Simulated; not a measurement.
Reactions of `CO[SiH](C)O[Si](O)(O)O`.

Program: an electronic-structure code. Geometries: PBE0-D4/def2-TZVP. ΔE: electronic, gas phase. CBS: MP2 limit from def2 TZ/QZ plus the TZ coupled-cluster correction, frozen cores. This one scheme is used for every species, atoms too. DFT in def2-TZVPP. B3LYP here is the variant with VWN-RPA as its local correlation; programs differ in this. Open shells (•) are unrestricted, without spin–orbit coupling. Spin–orbit coupling would lower the free atoms: a little for C, O, Si. Bonds to Se are less sure, by a few kJ/mol each and by 10 to 20 or more in all where they break to atoms, as the def2 sets lack core-valence functions. Scalar relativity is left out up to krypton. One conformer a species, not always the lowest.

```csv
reaction,B3LYP-D4 (kJ/mol),CCSD(T)/CBS(def2) (kJ/mol)
`CO[SiH](C)O[Si](O)(O)O` + H₂S → `CO[SiH](C)S` + orthosilicic acid,66,62
`CO[SiH](C)O[Si](O)(O)O` + H₂O → orthosilicic acid + `CO[SiH](C)O`,24,24
`CO[SiH](C)O[Si](O)(O)O` + `[OH][AlH2]` → `O[Si](O)(O)[O][AlH2]` + `CO[SiH](C)O`,2,0
`CO[SiH](C)O[Si](O)(O)O` → 2 C• + 10 H• + 5 O• + 2 Si•,7773,7845
`CO[SiH](C)O[Si](O)(O)O` + H₂S → `O[Si](O)(O)S` + `CO[SiH](C)O`,80,78
`CO[SiH](C)O[Si](O)(O)O` + H₂Se → `CO[SiH](C)[SeH]` + orthosilicic acid,64,57
`CO[SiH](C)O[Si](O)(O)O` + HCl → `O[Si](O)(O)Cl` + `CO[SiH](C)O`,36,35
`CO[SiH](C)O[Si](O)(O)O` → `CO[Si](O)(O)O` + `CO[SiH]`,413,427
`CO[SiH](C)O[Si](O)(O)O` + `N[Si](O)(O)O` → `O[Si](O)(O)N[Si](O)(O)O` + `CO[SiH](C)O`,48,49
`CO[SiH](C)O[Si](O)(O)O` + HCl → `CO[SiH](C)Cl` + orthosilicic acid,22,19
```

Largest T1 diagnostic: 0.015, for `CO[SiH]`.

Wall times of runs on species here (2 to 19 atoms): PBE0-D4/def2-TZVPP single point (18 runs), 0.2 to 13 s each on 2 to 6 threads, plus one NVIDIA H100 GPU for 5 of the runs; PBE0-D4/def2-TZVP vibrational analysis (14 runs), 0.8 s to 6 min each on 2 to 4 threads, plus one NVIDIA H100 GPU for one of the runs. They ran on various AMD EPYC and Arm Neoverse processors (where recorded). Some hosts and some GPUs were shared with other jobs. The program was a development build.
